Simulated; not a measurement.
Basis sets compared for HfCp*F3 (C₁₀H₁₅F₃Hf). The state is a singlet with charge 0. Geometry r2SCAN-D4/def2-SVP. The program on 4 threads of Arm Neoverse V1 on a shared host; times are rough, and most runs start from earlier orbitals.

```xyz
29

Hf   -0.4122   -1.0233   -1.4409
C     2.6664   -0.6261    0.1766
C     1.2380   -0.1811    0.2405
C     0.7005    0.9631   -0.4356
C     1.4750    1.8956   -1.3177
C    -0.6893    1.0680   -0.1030
C    -1.6214    2.1416   -0.5725
C    -1.0150   -0.0252    0.7615
C    -2.3533   -0.3338    1.3616
C     0.1765   -0.7938    0.9773
C     0.2586   -2.0191    1.8355
H     3.3049    0.0122    0.8117
H     3.0602   -0.5776   -0.8501
H     2.7864   -1.6623    0.5246
H     0.8277    2.3957   -2.0537
H     2.2680    1.3686   -1.8704
H     1.9642    2.6877   -0.7236
H    -2.6679    1.8048   -0.5655
H    -1.5538    3.0310    0.0776
H    -1.3910    2.4600   -1.5995
H    -3.1679    0.1847    0.8347
H    -2.3940   -0.0184    2.4192
H    -2.5696   -1.4134    1.3336
H    -0.6021   -2.6859    1.6690
H     0.2680   -1.7495    2.9066
H     1.1716   -2.5991    1.6349
F    -1.5477   -0.0978   -2.7043
F    -1.3499   -2.6334   -0.9164
F     1.1687   -1.5733   -2.4116
```

In the def2 sets Hf takes a core potential; there is no spin–orbit coupling.

Binding counts from free atoms (Hf triplet, C triplet, H doublet, F doublet) in the same basis, without a counterpoise term.

```tsv
level	functions	energy (Eh)	HOMO (eV)	LUMO (eV)	binding per atom (eV)	wall time
PBE-D4/def2-SVP	289	-736.6966	-5.76	-1.13	4.90	10 s
PBE0-D4/def2-SVP	289	-736.7199	-6.87	-0.30	4.81	17 s
```

Task: Estimate the rows for PBE-D4/def2-TZVP, PBE0-D4/def2-TZVP (with forces).

Result: 
```
                          level  functions  energy (Eh)  HOMO (eV)  LUMO (eV)  binding per atom (eV)  wall time
               PBE-D4/def2-TZVP        533    -737.4801      -5.79      -1.19                   4.83       21 s
PBE0-D4/def2-TZVP (with forces)        533    -737.4974      -6.85      -0.31                   4.75       75 s
```
